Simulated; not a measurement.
Program: an electronic-structure code.

The input (input.yaml):

```yaml
crystal:
  periodic: [false, false, false]
  atoms:
    - { symbol: Ge, position_ang: [-0.528941, -0.323554, 0.031118] }
    - { symbol: H, position_ang: [0.806879, 0.245499, 2.106008] }
    - { symbol: F, position_ang: [1.179723, -0.420706, 0.442194] }
    - { symbol: F, position_ang: [-0.760009, 1.320858, -0.437666] }
    - { symbol: F, position_ang: [-0.643671, -1.248027, -1.4298] }
    - { symbol: F, position_ang: [-0.052381, 0.42593, 2.429945] }
magnetization:
  spin_polarized: true
  initial_magnetization: 1
basis:
  gaussian: { orbitals: def2-SVP }
hamiltonian:
  xc: pbe0
  dispersion: d4
neb:
  order_check: false
  images: 5
  f_tol: 0.5
  max_iterations: 8
  final_atoms:
    - { symbol: Ge, position_ang: [0.48482523, -0.45984652, 0.09566995] }
    - { symbol: H, position_ang: [-0.52920975, 0.86555787, 2.00150261] }
    - { symbol: F, position_ang: [1.44554827, -0.45561574, -1.34600233] }
    - { symbol: F, position_ang: [0.06345043, 1.23594025, 0.30694269] }
    - { symbol: F, position_ang: [-1.0041578, -1.21719312, -0.33608989] }
    - { symbol: F, position_ang: [-0.45885637, 0.03115727, 2.41977596] }
  initial_path:
    images:
      - { positions_ang: [[-0.528941, -0.323554, 0.031118], [0.806879, 0.245499, 2.106008], [1.179723, -0.420706, 0.442194], [-0.760009, 1.320858, -0.437666], [-0.643671, -1.248027, -1.4298], [-0.052381, 0.42593, 2.429945]] }
      - { positions_ang: [[-0.34104353, -0.22575979, 0.02141479], [0.50968646, 0.18821595, 2.00235111], [1.33352255, -0.36263793, 0.14812087], [-0.6891868, 1.34351209, -0.51861795], [-0.72123828, -1.27528949, -1.13487065], [-0.09014039, 0.33195918, 2.62340084]] }
      - { positions_ang: [[-0.15314606, -0.12796558, 0.01171158], [0.21249393, 0.13093289, 1.89869422], [1.48732209, -0.30456986, -0.14595227], [-0.61836461, 1.36616617, -0.5995699], [-0.79880557, -1.30255199, -0.83994131], [-0.12789979, 0.23798836, 2.81685667]] }
      - { positions_ang: [[0.03475141, -0.03017138, 0.00200837], [-0.08469861, 0.07364984, 1.79503733], [1.64112164, -0.24650179, -0.4400254], [-0.54754241, 1.38882026, -0.68052185], [-0.87637285, -1.32981448, -0.54501196], [-0.16565918, 0.14401755, 3.01031251]] }
      - { positions_ang: [[0.18477602, -0.17339643, 0.0332289], [-0.23286899, 0.33761918, 1.86385909], [1.57593051, -0.31620644, -0.74201771], [-0.34387813, 1.33786026, -0.351367], [-0.91896783, -1.29227403, -0.47537127], [-0.26339158, 0.10639745, 2.81346699]] }
      - { positions_ang: [[0.33480063, -0.31662148, 0.06444942], [-0.38103937, 0.60158852, 1.93268085], [1.51073939, -0.38591109, -1.04401002], [-0.14021385, 1.28690025, -0.02221215], [-0.96156282, -1.25473357, -0.40573058], [-0.36112397, 0.06877736, 2.61662148]] }
      - { positions_ang: [[0.48482523, -0.45984652, 0.09566995], [-0.52920975, 0.86555787, 2.00150261], [1.44554827, -0.45561574, -1.34600233], [0.06345043, 1.23594025, 0.30694269], [-1.0041578, -1.21719312, -0.33608989], [-0.45885637, 0.03115727, 2.41977596]] }
  n_images: 5
```

Launched with:

```bash
$ dft run input.yaml --threads 4 --pin off --max-ram 5120MiB --backend cpu --events-out ev --progress --plain --runs-dir out
```

What happens when this is run?

The program refused the input.

```
Error: YAML parse error: error: line 39 column 3: unknown field `n_images`, expected one of images, spring, climbing, order_check, relax_end_points, f_tol, exx_force_gate, max_iterations, max_displacement, density_extrapolation, optimiser, initial_path, freeze_fraction, magnetization_jump, magnetization_bend, levels_near_fermi, parallel_images, constraints, final_atoms
  --> <input>:39:3
   |
37 |       - { positions_ang: [[0.33480063, -0.31662148, 0.06444942], [-…
38 |       - { positions_ang: [[0.48482523, -0.45984652, 0.09566995], [-…
39 |   n_images: 5
   |   ^ unknown field `n_images`, expected one of images, spring, climbing, order_check, relax_end_points, f_tol, exx_force_gate, max_iterations, max_displacement, density_extrapolation, optimiser, initial_path, freeze_fraction, magnetization_jump, magnetization_bend, levels_near_fermi, parallel_images, constraints, final_atoms
```

Run time: the PBE0-D4/def2-SVP path search behind this (6 atoms in its input) lasted 0.02 s of wall time on 4 threads of Intel Xeon Platinum 8559C (Emerald Rapids). The host was shared, so the time is rough. The program was a development build.
